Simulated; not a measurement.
Problem. Species: Bk10+. Configuration: [Hg] 5f5 6p2 (the NIST ground configuration). Method: Dirac Kohn-Sham, PBE, spin-unpolarised, spherical densities, finite nucleus; open shells fill j = l - 1/2 first; Fermi nuclear charge, rms radius 5.82 fm (estimated from 0.836 A^(1/3) + 0.57 fm); computed with a radial shooting solver on a logarithmic mesh with Libxc functionals.

Spin-orbit splittings of the eigenvalues, e(l+1/2) - e(l-1/2), with zeta = 2 splitting/(2l+1) and mean radii in bohr:

shell  occ.  splitting (eV)  zeta (eV)  <r> j=l-1/2  <r> j=l+1/2
2p        6            4996       3331      0.04177      0.05270
3p        6            1167      778.1       0.1271       0.1466
3d       10           229.3      91.74       0.1260       0.1317
4p        6           312.6      208.4       0.2908       0.3286
4d       10           56.41      22.57       0.3232       0.3342
4f       14           15.36      4.390       0.3186       0.3239
5p        6               ?          ?       0.6193       0.6967
5d       10           12.17      4.867       0.7601       0.7850
5f        5           2.095     0.5985       0.9816       0.9965
6p        2           18.80      12.53        1.300        1.444

Estimate the 5p splitting.

Solution. 79.51 eV (zeta = 53.01 eV).

Time and hardware: the run behind this needed 0.21 s on one thread (processor not recorded).
